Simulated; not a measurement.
Results of a calculation; reference values are marked as such.
Polarisability of neutral actinium, [Rn] 6d1 7s2, at imaginary frequency. Level of theory: scalar-relativistic Kohn-Sham, LDA (Slater exchange, Perdew-Wang correlation), spin-unpolarised, spherical densities, finite nucleus; Fermi nuclear charge, rms radius 5.6697 fm (a radial shooting solver on a logarithmic mesh with Libxc functionals). Response by self-consistent Sternheimer equations with the Hartree and adiabatic LDA kernel, the relativistic mass of each level held fixed and spin-orbit coupling left out.

w (hartree)  alpha1(iw) (bohr^3)
0.00266                    185.4
0.0143                     181.5
0.0360                     165.5
0.0697                     135.8
0.118                      98.38
0.186                      64.19
0.280                      39.93
0.413                      24.77
0.605                      15.46
0.892                      9.469
1.35                       5.490
2.12                       2.924
3.59                       1.373
6.94                      0.5007
17.5                      0.1128

Static values: alpha1 = 185.6 bohr^3 (27.50 angstrom^3; uncoupled 381.5). C6 = 3388, triple-dipole C9 = 433300 atomic units. One-pole (London) frequency 4 C6 / (3 alpha1^2) = 0.131 hartree, against 0.087 for minus the highest occupied eigenvalue. Recommended static value: 203 bohr^3 (Schwerdtfeger and Nagle, 2023 table).

Beside tabulated values, note that spin-unpolarised runs miss the spin-polarisation part of the exchange energy of open shells.

Cost: the run behind this took 2.6 s of wall time on one thread (processor not recorded).
